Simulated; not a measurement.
Reactions of CH₉AlSiSn (`[CH3][AlH][SnH2][SiH3]`).

Isolated molecules relaxed with PBE0-D4/def2-TZVP; ΔE leaves out vibrations. CBS: MP2 limit from def2 TZ/QZ plus the TZ coupled-cluster correction, frozen cores. This one scheme is used for every species, atoms too. Functionals use def2-TZVPP. Open shells (•) are unrestricted, without spin–orbit coupling. Spin–orbit coupling would lower the free atoms: a little for Al, C, Si; strongly for Sn. def2 core potentials past Kr. For I, Sn outer-core shells are correlated without core-valence functions, so the limit isn't a true one: a few kJ/mol of doubt a bond, and 10 to 20 or more in all where bonds break to atoms. Each species was taken in one conformer, which may not be the lowest.

```json
{"reaction": "`[CH3][AlH][SnH2][SiH3]` + HCl → `[SiH3][SnH2][Cl]` + `[CH3][AlH2]`", "PBE-D4 (kJ/mol)": "-32", "PBE0-D4 (kJ/mol)": "-34", "r2SCAN-D4 (kJ/mol)": "-41"}
{"reaction": "`[CH3][AlH][SnH2][SiH3]` + `BOCF` → `B[O][AlH][CH3]` + `F[CH2][SnH2][SiH3]`", "PBE-D4 (kJ/mol)": "-96", "PBE0-D4 (kJ/mol)": "-95", "r2SCAN-D4 (kJ/mol)": "-108"}
{"reaction": "`[CH3][AlH][SnH2][SiH3]` + H₂S → `[SiH3][SnH2][SH]` + `[CH3][AlH2]`", "PBE-D4 (kJ/mol)": "-2", "PBE0-D4 (kJ/mol)": "-3", "r2SCAN-D4 (kJ/mol)": "-7"}
{"reaction": "`[CH3][AlH][SnH2][SiH3]` → `C[SiH2][AlH][SnH3]`", "PBE-D4 (kJ/mol)": "27", "PBE0-D4 (kJ/mol)": "28", "r2SCAN-D4 (kJ/mol)": "31"}
{"reaction": "`[CH3][AlH][SnH2][SiH3]` + `OCS` → `OCS[SiH3]` + `[CH3][AlH][SnH3]`", "PBE-D4 (kJ/mol)": "-27", "PBE0-D4 (kJ/mol)": "-26", "r2SCAN-D4 (kJ/mol)": "-32"}
{"reaction": "`[CH3][AlH][SnH2][SiH3]` + `NBO` → `[CH3][AlH][O]BN` + `[SiH3][SnH3]`", "PBE-D4 (kJ/mol)": "-81", "PBE0-D4 (kJ/mol)": "-84", "r2SCAN-D4 (kJ/mol)": "-98"}
{"reaction": "`[CH3][AlH][SnH2][SiH3]` + H₂O → `[CH3][AlH][SnH2][OH]` + SiH₄", "PBE-D4 (kJ/mol)": "24", "PBE0-D4 (kJ/mol)": "29", "r2SCAN-D4 (kJ/mol)": "16"}
{"reaction": "`[CH3][AlH][SnH2][SiH3]` + `[SiH3][SiH2][SnH3]` → `[CH3][AlH][SiH2][SnH3]` + `[SiH3][SnH2][SiH3]`", "PBE-D4 (kJ/mol)": "12", "PBE0-D4 (kJ/mol)": "12", "r2SCAN-D4 (kJ/mol)": "13"}
{"reaction": "`[CH3][AlH][SnH2][SiH3]` + HI → `[SiH3][SnH3]` + `[CH3][AlH][I]`", "PBE-D4 (kJ/mol)": "-104", "PBE0-D4 (kJ/mol)": "-111", "r2SCAN-D4 (kJ/mol)": "-116"}
{"reaction": "`[CH3][AlH][SnH2][SiH3]` → Al• + C• + 9 H• + Si• + Sn•", "PBE-D4 (kJ/mol)": "3713", "PBE0-D4 (kJ/mol)": "3710", "r2SCAN-D4 (kJ/mol)": "3748"}
```

(1) Give the CCSD(T)/CBS values in the same order. (Estimate.)

Largest T1 diagnostic: 0.018, for Al•.

Results:

(1) The program gave: -39, -111, -8, 35, -25, -93, 18, 13, -114, 3769 kJ/mol.

Wall-clock times of runs on species here (2 to 13 atoms): PBE-D4/def2-TZVPP single point (24 runs), 0.2 to 5.5 s each; PBE0-D4/def2-TZVPP single point (24 runs), 0.2 to 6 s each; r2SCAN-D4/def2-TZVPP single point (24 runs), 0.45 to 9.5 s each; PBE0-D4/def2-TZVP relaxation (24 runs), 0.6 s to 3.1 min each; PBE0-D4/def2-TZVP vibrational analysis (18 runs), 0.8 s to 5.4 min each; CCSD(T)/def2-TZVPP single point (24 runs), 0.25 s to 5.9 min each. They ran on 2 to 4 threads of various AMD EPYC, Arm Neoverse and Intel Xeon processors (where recorded). Some hosts were shared with other jobs. The program was a development build.
